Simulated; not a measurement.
All-electron atom: Es2.5+ in [Rn] 5f9 7s1.5 (fractional occupations, a model configuration). Method: Dirac Kohn-Sham, PBE, spin-unpolarised, spherical densities, finite nucleus; open shells are shared between the two j in proportion to 2j + 1; Fermi nuclear charge, rms radius 5.85 fm (estimated from 0.836 A^(1/3) + 0.57 fm); computed with a radial shooting solver on a logarithmic mesh with Libxc functionals.

Normalised radial functions P(r) = r R(r) (large component), r in bohr:

```
   r/bohr * 6p1/2, o 7s1/2 (the largest magnitude, 0.969, reaches the edge; | marks zero, & curves that meet)
0.0005056                             *o
0.0008042                             *o
 0.001289                             |&
  0.00205                             |&
 0.003287                             |*o
 0.005228                             | &
 0.008315                             |o *
  0.01333                             o    *
   0.0212                           o |     *
  0.03372                           o |   *
  0.05406                          *  o
  0.08598                     *       |  o
   0.1378                             *o
   0.2192                        o    |          *
   0.3487                        *    | o
    0.559                *            |    o
    0.889                    o        |                *
    1.414                           o |                          *
    2.267                             |         *       o
    3.605                             |*             o
     5.78                             *  o
    9.192                             &
```

6p1/2: eigenvalue -64.404 eV, 4 radial nodes at r = 0.0460, 0.137, 0.316, 0.701 bohr, <r> = 1.38 bohr, 90 % of the charge inside 1.97 bohr. 7s1/2: eigenvalue -22.573 eV, 6 radial nodes at r = 0.0134, 0.0562, 0.145, 0.315, 0.656, 1.48 bohr, <r> = 2.95 bohr, 90 % of the charge inside 4.18 bohr.

The run behind this needed 0.21 s (wall time) on one thread (processor not recorded).
